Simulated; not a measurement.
The input:
Input:
```yaml
crystal:
  periodic: [false, false, false]
  atoms:
    - {symbol: N, position_ang: [-1.10932296, 0.26809662, 0.17063078]}
    - {symbol: C, position_ang: [0.07399388, -0.27621871, 0.20499431]}
    - {symbol: O, position_ang: [1.13555407, -0.00065511, -0.40397735]}
    - {symbol: H, position_ang: [-1.76313503, -0.21412318, 0.80743747]}
basis:
  gaussian:
    orbitals: def2-SVP
hamiltonian:
  xc: pbe0
total_charge: -1
magnetization: {spin_polarized: true, initial_magnetization: 1}
accuracy: high
```

Question: Give the number of basis functions at the level PBE0/def2-SVP.

Answer: 47

Question: Give the <S^2> at the level PBE0/def2-SVP.

Answer: 0.753

Question: What total energy does PBE0/def2-SVP give?

Answer: -168.324080 Ha

A gas-phase anion may not be bound at this level; its values then depend on the basis.
